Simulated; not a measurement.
**Nudged elastic band run: B$_{9}$AuN$_{9}$**

input.yaml

```yaml
crystal:
  lattice:
    - [7.53, 0.0, 0.0]
    - [-3.765, 6.521171, 0.0]
    - [0.0, 0.0, 11.0]
  atoms:
    - { symbol: B, position: [-0.00623415, -0.01103557, 0.08578457] }
    - { symbol: "N", position: [0.215844, 0.09971849, 0.08599201] }
    - { symbol: B, position: [-0.00624727, 0.3220265, 0.08575365] }
    - { symbol: "N", position: [0.21585054, 0.43334105, 0.08587306] }
    - { symbol: B, position: [-0.00595567, 0.65563664, 0.08603922] }
    - { symbol: "N", position: [0.21609371, 0.76665432, 0.08523084] }
    - { symbol: B, position: [0.32711304, -0.01129431, 0.08594919] }
    - { symbol: "N", position: [0.54938186, 0.0996694, 0.08592166] }
    - { symbol: B, position: [0.32500824, 0.32111268, 0.08960759] }
    - { symbol: "N", position: [0.54941578, 0.43335235, 0.09276187], spin: 0.07 }
    - { symbol: B, position: [0.3271137, 0.65565077, 0.08584701] }
    - { symbol: "N", position: [0.54939116, 0.76691172, 0.08578406] }
    - { symbol: B, position: [0.66070607, -0.01102547, 0.08567723] }
    - { symbol: "N", position: [0.88272128, 0.0999744, 0.08582572] }
    - { symbol: B, position: [0.66161539, 0.32108197, 0.08988781] }
    - { symbol: "N", position: [0.88304497, 0.43334813, 0.08609401] }
    - { symbol: B, position: [0.66163592, 0.65779175, 0.0896087] }
    - { symbol: "N", position: [0.88303341, 0.76690431, 0.08606859] }
    - { symbol: Au, position: [0.5501783, 0.43213418, 0.3262934], spin: 0.26 }
magnetization:
  spin_polarized: true
basis:
  ecutwfc: 420.0
kpoints:
  mp_grid: { grid: [2, 2, 1] }
hamiltonian:
  xc: pbe
scf:
  occupations: { method: gaussian, width: 0.05 }
  lower_state_search: "off"
neb:
  images: 3
  f_tol: 0.05
  initial_path: idpp
  max_iterations: 80
  optimiser: lbfgs
  final_atoms:
    - { symbol: B, position: [-0.00595566, -0.01103001, 0.08603922] }
    - { symbol: "N", position: [0.21609372, 0.09998767, 0.08523084] }
    - { symbol: B, position: [-0.00623414, 0.32229778, 0.08578457] }
    - { symbol: "N", position: [0.21584401, 0.43305184, 0.08599201] }
    - { symbol: B, position: [-0.00624726, 0.65535985, 0.08575365] }
    - { symbol: "N", position: [0.21585055, 0.7666744, 0.08587306] }
    - { symbol: B, position: [0.32711371, -0.01101588, 0.08584701] }
    - { symbol: "N", position: [0.54939117, 0.10024507, 0.08578406] }
    - { symbol: B, position: [0.32711305, 0.32203904, 0.08594919] }
    - { symbol: "N", position: [0.54938187, 0.43300275, 0.08592166] }
    - { symbol: B, position: [0.32500825, 0.65444603, 0.08960759] }
    - { symbol: "N", position: [0.54941579, 0.7666857, 0.09276187] }
    - { symbol: B, position: [0.66163593, -0.0088749, 0.0896087] }
    - { symbol: "N", position: [0.88303342, 0.10023766, 0.08606859] }
    - { symbol: B, position: [0.66070608, 0.32230788, 0.08567723] }
    - { symbol: "N", position: [0.88272129, 0.43330775, 0.08582572] }
    - { symbol: B, position: [0.6616154, 0.65441532, 0.08988781] }
    - { symbol: "N", position: [0.88304498, 0.76668148, 0.08609401] }
    - { symbol: Au, position: [0.55017831, 0.76546753, 0.3262934] }
  order_check: true
```

Command:

```bash
$ dft run input.yaml --threads 2 --pin off --max-ram 5120MiB --backend cpu --events-out ev --progress --plain --runs-dir out
```

Output, in part (warnings, iteration lines):

```
NEB end point (image 0): max|allowed force component| = 2.507e-2 eV/Å (the criterion of neb.relax_end_points is 1.000e-2)
NEB end point (image 4): max|allowed force component| = 2.506e-2 eV/Å (the criterion of neb.relax_end_points is 1.000e-2)
NEB iter   1: max|band force component| = 5.406e-1 eV/Å  barrier→ = 0.0595 eV  barrier← = 0.0595 eV  Δτ_max = 0.0083 Å  (70 SCF iters)
NEB iter   2: max|band force component| = 4.328e-1 eV/Å  barrier→ = 0.0517 eV  barrier← = 0.0517 eV  CI = image 2  Δτ_max = 0.0062 Å  (21 SCF iters)
NEB iter   3: max|band force component| = 3.440e-1 eV/Å  barrier→ = 0.0480 eV  barrier← = 0.0480 eV  CI = image 2  Δτ_max = 0.0279 Å  (18 SCF iters)
NEB iter   4: max|band force component| = 1.303e-1 eV/Å  barrier→ = 0.0432 eV  barrier← = 0.0432 eV  CI = image 2  Δτ_max = 0.0044 Å  (24 SCF iters)
NEB iter   5: max|band force component| = 1.014e-1 eV/Å  barrier→ = 0.0422 eV  barrier← = 0.0422 eV  CI = image 2  Δτ_max = 0.0024 Å  (21 SCF iters)
NEB iter   6: max|band force component| = 6.417e-2 eV/Å  barrier→ = 0.0416 eV  barrier← = 0.0416 eV  CI = image 2  Δτ_max = 0.0024 Å  (18 SCF iters)
NEB iter   7: max|band force component| = 6.276e-2 eV/Å  barrier→ = 0.0412 eV  barrier← = 0.0412 eV  CI = image 2  Δτ_max = 0.0088 Å  (19 SCF iters)
NEB iter   8: max|band force component| = 6.580e-2 eV/Å  barrier→ = 0.0405 eV  barrier← = 0.0405 eV  CI = image 2  Δτ_max = 0.0011 Å  (23 SCF iters)
[... lines left out ...]
NEB iter  18: max|band force component| = 4.956e-2 eV/Å  barrier→ = 0.0377 eV  barrier← = 0.0377 eV  CI = image 2  Δτ_max = 0.2000 Å  (15 SCF iters)
NEB iter  19: max|band force component| = 1.900e-1 eV/Å  barrier→ = 0.0303 eV  barrier← = 0.0303 eV  CI = image 2  Δτ_max = 0.1003 Å  (10 SCF iters)
NEB iter  20: max|band force component| = 6.216e-2 eV/Å  barrier→ = 0.0268 eV  barrier← = 0.0268 eV  CI = image 2  Δτ_max = 0.1227 Å  (27 SCF iters)
```

The run converged. The band force fell under the threshold earlier too, but the program's further tests of the path sent the band on. By the program's own check the climbing image is of a kind that is not told: the force calls were inconclusive, a negative curvature could not be distinguished from the path's own, the only one lies far off the path, or fixed occupations may fill a level only in part (lowest curvatures found: 0.04 and 0.09 eV/Å²). Limits of this set-up: coarse k mesh, slab without dipole correction, a typed lattice constant that wasn't relaxed here.

Final band:

```
image  path coordinate (Å)  energy (eV)
    0                 0.00        0.000
    1                 0.69        0.018
    2                 1.37        0.025
    3                 2.06        0.019
    4                 2.74        0.000
```

Time of the run: 8.2 min on 2 threads of Intel(R) Xeon(R) 6975P-C (Granite Rapids), with other jobs on the host, peak memory 2 GiB.
